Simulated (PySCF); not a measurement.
## Polarisability and C₆ of Sg⁶⁵⁺ (seaborgium, charge +65)

[Kr] 4d5, high-spin 6S determinant. Computed with PySCF 2.14 in an uncontracted even-tempered set (17 s from 11 bohr⁻², ratio 2.5; 11 p from 14 bohr⁻², ratio 2.5; 8 d from 14 bohr⁻², ratio 2.5; 4 f from 61 bohr⁻², ratio 2.7; 3 g from 92 bohr⁻², ratio 2.7), with no relativity, point nucleus. Coupled (time-dependent) response in atomic units; α is the mean over directions.

```json
{"method": "UHF", "mean α (bohr³)": "0.009484", "C₆ (like pair)": "0.001100", "S(−4)": "6.848e-05"}
{"method": "PBE0", "mean α (bohr³)": "0.009449", "C₆ (like pair)": "0.001097", "S(−4)": "6.788e-05"}
```

S(−4) is the Cauchy moment in α(ω) = α(0) + S(−4) ω² + …

α(iu) at PBE0:

```tsv
u (hartree)	α(iu) (bohr³)
0	0.009448
2.00	0.009186
4.00	0.008501
8.00	0.006699
12.0	0.005188
16.0	0.004147
20.0	0.003444
30.0	0.002450
40.0	0.001938
60.0	0.001401
100	0.0009071
```

A single London oscillator, α(iu) = α/(1 + u²/ω²), gives C₆ = (3/4) ω α². Matching the computed C₆ needs ω = 4 × 0.001097 / (3 × 0.009449²) = 16.4 hartree.

For an ion, C₆ is the dispersion term alone; charge-induced terms of lower order in 1/R come first.

A non-relativistic calculation at this Z misses sizeable relativistic shifts. Spin-orbit coupling, which splits the p, d and f shells strongly at this Z, is absent. Spin-orbit coupling is strong in this species (close to jj coupling), so the high-spin LS determinant is a model state, not a physical level.
